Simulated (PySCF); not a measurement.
Species: C5H7PS.
Atom-mapped SMILES: `[CH3:1][CH2:2][c:3]1[cH:4][p:5][cH:6][s:7]1`

Cartesian coordinates in Å at the GFN2-xTB level; atoms count from 1:
```xyz
14
C5H7PS angstrom
C     -1.9365   -0.5870    0.3019
C     -1.1218    0.3824   -0.5571
C      0.3365    0.2741   -0.2492
C      1.0634    1.1336    0.5051
P      2.7706    0.7742    0.7819
C      2.6978   -0.6590   -0.1341
S      1.2041   -1.0972   -0.8504
H     -2.9952   -0.4939    0.0732
H     -1.7883   -0.3733    1.3582
H     -1.6286   -1.6126    0.1105
H     -1.2892    0.1572   -1.6132
H     -1.4513    1.4064   -0.3691
H      0.6124    2.0186    0.9274
H      3.5253   -1.3241   -0.3072
```

NICS is the negative of the GIAO shielding at a point without a nucleus: at the ring centre (0) and 1 Å above and below it (1); zz is the component along the ring normal. Level: GIAO PBE0/pcSseg-1 (PySCF, non-relativistic, gas phase) on the GFN2-xTB geometry, one conformer.

Ring bond lengths (Å), with Mayer bond orders in brackets: C3–C4 1.355 (1.63), C4–P5 1.766 (1.14), P5–C6 1.703 (1.48), C6–S7 1.714 (1.16), S7–C3 1.730 (1.15).

Q: What do the NICS probes read (ppm)?

A: 
```json
{"ring": "C3–C4–P5–C6–S7", "type": "5-membered ring with P and S; formal bonds all aromatic", "NICS(0)": "-11.2", "NICS(1), two faces": "-11.1 / -11.1", "NICS(1)zz, two faces": "-25.0 / -25.7", "rms pucker (Å)": "0.00", "centre to ring atoms, mean (Å)": "1.40"}
```

Q: What can be read from them?

A: 
- C3–C4–P5–C6–S7: mean NICS(1)zz -25.3 ppm, shielded.

Q: What does the geometric index give? Use HOMA with the parameters of Krygowski (1993).

A: 
- C3–C4–P5–C6–S7: HOMA 0.75; the largest term is that of C4–P5, α(R − Ropt)² = 0.56.

Q: What field does 14.1 T along the ring normal induce along that normal at the first NICS(1) probe listed for ring C3–C4–P5–C6–S7, 1 Å off the ring?

A: NICSzz × B0 = -25.0 ppm × 14.1 T = -352 μT, against the applied field.

Timing: the PBE0/pcSseg-1 NMR shielding run behind this (14 atoms in its input) needed 77 s of wall time on one thread (processor not recorded).
